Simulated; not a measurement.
Species: Cs15+. Configuration: [Kr] 4d4.

All-electron calculation, scalar-relativistic Kohn-Sham, LB94 model potential, spin-polarised, spherical densities, finite nucleus; open shells are filled with parallel spins first (spin-orbit coupling, left out, can overturn this in heavy ions); Fermi nuclear charge, rms radius 4.8041 fm. Program: a radial shooting solver on a logarithmic mesh with Libxc functionals.

Energy parts (hartree):
| part | energy |
|---|---|
| kinetic | 8142.2803 |
| electron-nucleus | -18173.6095 |
| Hartree | 2506.6775 |
(The LB94 potential has no energy functional, so no total or exchange-correlation energy is given.)

Orbitals (lengths in bohr, moments of r in powers of bohr; <r^-3> diverges for s and p1/2; r(max) is where P^2 peaks):
| orbital | occ. | eigenvalue (hartree) | <r^2> | r(max) | <r^-3> |
|---|---|---|---|---|---|
| 1s down | 1 | -1334.332 | 0.0009222 | 0.01678 | - |
| 1s up | 1 | -1334.329 | 0.0009222 | 0.01678 | - |
| 2s up | 1 | -220.7854 | 0.01476 | 0.09478 | - |
| 2s down | 1 | -220.7669 | 0.01475 | 0.09477 | - |
| 2p up | 3 | -199.6122 | 0.01170 | 0.07607 | 6644 |
| 2p down | 3 | -199.6032 | 0.01169 | 0.07606 | 6646 |
| 3s up | 1 | -55.99189 | 0.1010 | 0.2720 | - |
| 3s down | 1 | -55.97690 | 0.1012 | 0.2722 | - |
| 3p up | 3 | -49.15575 | 0.1007 | 0.2659 | 1302 |
| 3p down | 3 | -49.13667 | 0.1009 | 0.2661 | 1298 |
| 3d up | 5 | -39.15057 | 0.08631 | 0.2189 | 180.9 |
| 3d down | 5 | -39.11063 | 0.08653 | 0.2192 | 180.5 |
| 4s up | 1 | -19.73440 | 0.4962 | 0.6278 | - |
| 4s down | 1 | -19.63103 | 0.4939 | 0.6260 | - |
| 4p up | 3 | -17.43638 | 0.5448 | 0.6519 | 305.5 |
| 4p down | 3 | -17.32529 | 0.5425 | 0.6500 | 309.7 |
| 4d up | 4 | -14.05011 | 0.6190 | 0.6775 | 37.67 |
| 4d down | 0 | -13.93925 | 0.6166 | 0.6748 | 38.32 |
| 5s up | 0 | -9.96673 | 1.730 | 1.243 | - |
| 5s down | 0 | -9.89910 | 1.743 | 1.246 | - |
| 5p up | 0 | -9.04986 | 1.927 | 1.313 | 109.6 |
| 5p down | 0 | -8.98973 | 1.944 | 1.317 | 108.5 |

The highest occupied level is 4d up at -382.32 eV. The spin density at the nucleus is -5.02 e/bohr^3 (1s 0.52, 2s -5.74, 3s 10.65, 4s -10.44). The density falls to 0.001 e/bohr^3 at r = 1.79 bohr. The electron density at the nucleus is 3.065e+05 e/bohr^3 (large components only). For comparison, the ionisation energy in NIST's Atomic Spectra Database is 382 eV (theoretical). In exact Kohn-Sham theory the highest level is minus the ionisation energy, but local and semilocal functionals leave it too shallow, through self-interaction and a potential that decays too fast; potentials with the right tail come closer. Summed over all electrons, <r^2> = 8.501 bohr^2, which gives a Langevin (diamagnetic) susceptibility term of -6.73 x 10^-6 cm^3/mol. Spin moment in Bohr magnetons: 4.

The calculation behind this took 0.19 s of wall time on one thread (processor not recorded).
